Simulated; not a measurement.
A set of 12 reactions (redistribution), with CCSD(T)/CBS values in kJ/mol:

| reaction | ΔE |
| --- | --- |
| `CN[SiH](F)OC` + `[F][Al]([F])[O][SiH3]` → `CO[SiH](F)O[SiH3]` + `C[NH][Al]([F])[F]` | 0.0 |
| `NC[SiH2]S[SiH3]` + `BO[SiH2]S` → `BO[SiH2]S[SiH3]` + `NC[SiH2]S` | -0.3 |
| `N[SiH](O)O` + `C[SiH2]N(C)[SiH3]` → `CN([SiH3])[SiH](O)O` + `C[SiH2]N` | 5.6 |
| `B[SiH](F)Cl` + `[OH][Ti]([OH])([OH])[Br]` → `B[SiH](Cl)Br` + `[OH][Ti]([OH])([OH])[F]` | 37.6 |
| `O[SiH2][SiH2]CCl` + `O[SiH2]/C=C/Cl` → `O[SiH2]/C=C\[SiH2]O` + `ClC[SiH2]Cl` | -168.8 |
| `[AlH2][NH][SiH2]Cl` + `CO[SiH](O)F` → `O[SiH](F)O[SiH2]Cl` + `C[NH][AlH2]` | -64.3 |
| `C[SiH](N)Cl` + `[NH]=[V]([NH2])([NH2])[Cl]` → `C[SiH](N)N` + `[NH]=[V]([NH2])([Cl])[Cl]` | -18.2 |
| `B[SiH](Cl)Br` + `C[CH2][AlH][CH3]` → `B[CH2][AlH][CH3]` + `C[SiH](Cl)Br` | -140.1 |
| `CC(F)(F)[SiH2]F` + `O[SiH](O)[NH][GeH3]` → `O[SiH](O)N[SiH2]F` + `C[C](F)(F)[GeH3]` | -64.2 |
| `[OH][Zr]([OH])([F])[F]` + `CB(O)CO` → `[CH3][Zr]([OH])([F])[F]` + `OCB(O)O` | 26.0 |
| `F[CH](S)[AlH][SiH3]` + `O[BH][GeH3]` → `[SiH3][AlH][GeH3]` + `OBC(F)S` | -46.6 |
| `[SeH][SiH]1BO1` + `[CH3][AlH][C](=N)O` → `[CH3][AlH][C](=N)[SeH]` + `O[SiH]1BO1` | -22.3 |

Calculated with an electronic-structure code (gas phase, PBE0-D4/def2-TZVP geometries, no zero-point term in ΔE). CCSD(T)/CBS adds triple-zeta CCSD(T) − MP2 to the extrapolated MP2 energy (def2 sets, frozen cores). This one scheme is used for every species. Double bonds are as drawn, so ΔE can hold a change between cis and trans. DFT in def2-TZVPP. B3LYP here is the variant with VWN-RPA as its local correlation; programs differ in this. def2 core potentials past Kr. For Br, Ge, Se, Ti, V, Zr outer-core shells are correlated without core-valence functions, which leaves a few kJ/mol of doubt a bond. Scalar relativity is left out up to krypton. One conformer a species, not always the lowest. Close contacts that the SMILES don't draw, and that count in the energies: Br···B 2.50 Å in `B[SiH](Cl)Br`; Al···S 2.55 Å in `F[CH](S)[AlH][SiH3]`.

Q: Give the mean, mean absolute and largest difference (level minus CCSD(T)/CBS, kJ/mol) for: PBE-D4, r2SCAN-D4, B3LYP-D4, ωB97X-V, B2PLYP, r2SCAN, B3LYP, SCS-MP2/def2-TZVPP, CCSD/def2-TZVPP, CCSD(T)/def2-TZVPP, MP2/def2-QZVPP, SCS-MP2/def2-QZVPP, HF/CBS(def2), CCSD/CBS(def2). (Estimate.)

A: the program gave:
| level | mean | mean absolute | largest |
| --- | --- | --- | --- |
| PBE-D4 | 3.2 | 8.9 | -32.4 |
| r2SCAN-D4 | 0.2 | 3.7 | -15.9 |
| B3LYP-D4 | 0.2 | 2.1 | -5.7 |
| ωB97X-V | 1.8 | 3.8 | 12.2 |
| B2PLYP | -0.4 | 2.2 | -10.5 |
| r2SCAN | 0.3 | 3.8 | -15.8 |
| B3LYP | 0.8 | 3.2 | 9.9 |
| SCS-MP2/def2-TZVPP | -1.5 | 3.9 | -21.3 |
| CCSD/def2-TZVPP | -0.3 | 1.2 | -5.9 |
| CCSD(T)/def2-TZVPP | 0.3 | 1.2 | 2.5 |
| MP2/def2-QZVPP | -2.7 | 4.5 | -23.6 |
| SCS-MP2/def2-QZVPP | -1.9 | 4.2 | -20.3 |
| HF/CBS(def2) | -0.8 | 8.9 | 34.2 |
| CCSD/CBS(def2) | -0.5 | 1.3 | -4.6 |

The largest T1 diagnostic in the set is 0.031, for `[NH]=[V]([NH2])([NH2])[Cl]` (customary mark 0.02).

CCSD(T)/CBS is a level of theory with its own doubt, and the functionals carry their triple-zeta basis error, so these figures describe this set and don't rank the functionals.

Wall times of runs on species here (7 to 16 atoms): PBE-D4/def2-TZVPP single point (47 runs), 1.1 to 17 s each on 2 to 8 threads, plus one NVIDIA H100 GPU for 8 of the runs; B3LYP-D4/def2-TZVPP single point (47 runs), 2.1 to 33 s each on 2 to 8 threads, plus one NVIDIA H100 GPU for 8 of the runs; wB97X-V/def2-TZVPP single point (47 runs), 2.7 to 30 s each on 2 to 8 threads, plus one NVIDIA H100 GPU for 8 of the runs; CCSD(T)/def2-QZVPP single point (2 runs), 16 to 18 s each on one NVIDIA H100 GPU, with 2 threads; PBE0-D4/def2-TZVP relaxation (47 runs), 17 s to 1.7 min each on 2 to 8 threads, plus one NVIDIA H100 GPU for 10 of the runs; PBE0-D4/def2-TZVP vibrational analysis (31 runs), 53 s to 7.1 min each on 2 to 8 threads, plus one NVIDIA H100 GPU for 3 of the runs. They ran on various AMD EPYC, Arm Neoverse and Intel Xeon processors (where recorded). Some hosts and some GPUs were shared, and the program was a development build.
